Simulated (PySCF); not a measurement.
oxygen atom (O), triplet.

The PySCF input:
```python
from pyscf import gto, scf, dft

mol = gto.M(
    atom='''
O     0.000000    0.000000    0.000000
''',
    basis='def2-svp',
    charge=0,
    spin=2,
    verbose=4,
)

mf = dft.UKS(mol)
mf.xc = 'camb3lyp'
mf.kernel()
mf.analyze()
```

### Question
What does this run give for <S^2>?

### Answer

| Property | Result |
|---|---|
| <S^2> | 2.002 |

This value belongs to the state on which the SCF converged, which isn't shown to be the lowest.
